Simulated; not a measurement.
Correlation energies of C6H19N3OTi (`C[N](C)[Ti]([OH])([N](C)C)[N](C)C`) by basis set

```xyz
30

C    -2.354   -1.091    1.417
N    -1.456   -0.935    0.299
C    -1.574   -1.994   -0.665
Ti   -0.323    0.583    0.262
O    -1.162    2.069    0.924
N     1.219    0.166    1.274
C     2.053    1.252    1.726
C     1.669   -1.116    1.743
N     0.269    0.778   -1.523
C    -0.745    1.150   -2.479
C     1.574    0.649   -2.109
H    -2.149   -2.017    1.974
H    -3.405   -1.128    1.092
H    -2.256   -0.254    2.115
H    -0.894   -1.828   -1.501
H    -1.332   -2.973   -0.222
H    -2.598   -2.068   -1.063
H    -1.481    2.912    0.610
H     3.083    1.152    1.351
H     2.105    1.294    2.824
H     1.664    2.213    1.378
H     1.000   -1.905    1.397
H     1.705   -1.156    2.843
H     2.683   -1.344    1.380
H    -1.727    1.223   -1.998
H    -0.833    0.407   -3.285
H    -0.531    2.123   -2.947
H     2.304    0.372   -1.348
H     1.905    1.589   -2.577
H     1.588   -0.123   -2.893
```

The species carries charge 0 and has multiplicity 1. Correlated methods include outer-core shells of Ti, which these sets cover unevenly. Scalar relativity is left out up to krypton. The geometry is a stationary point of PBE0-D4/def2-TZVP. It is one conformer, not always the lowest. Frozen core, restricted reference.

| basis | HF (Eh) | MP2 corr. |
| --- | --- | --- |
| def2-SVP | -1324.49819 | -1.90160 |
| def2-TZVPP | -1325.15470 | -2.39979 |
| def2-QZVPP | -1325.19230 | -2.56516 |

Problem. Estimate the CCSD correlation energy and the (T) correction in each basis where they were run (hartree).

Solution. 
```csv
basis,CCSD corr.,(T)
def2-SVP,-2.00099,-0.07880
def2-TZVPP,-2.46950,-0.11931
```

Wall times of runs on this molecule (30 atoms): PBE0-D4/def2-TZVPP single point, 4.3 s on one NVIDIA H100 GPU, with 11 threads; PBE0-D4/def2-SVP single point, 5.5 s on 11 threads; PBE0-D4/def2-QZVPP single point, 8 s on one NVIDIA H100 GPU, with 11 threads; MP2/def2-QZVPP single point, 10 s on one NVIDIA H100 GPU, with 11 threads; PBE0-D4/def2-TZVP relaxation, 26 s on one NVIDIA H100 GPU, with 11 threads. The processor was AMD EPYC 7R13. The hosts were shared with other jobs. The program was a development build.
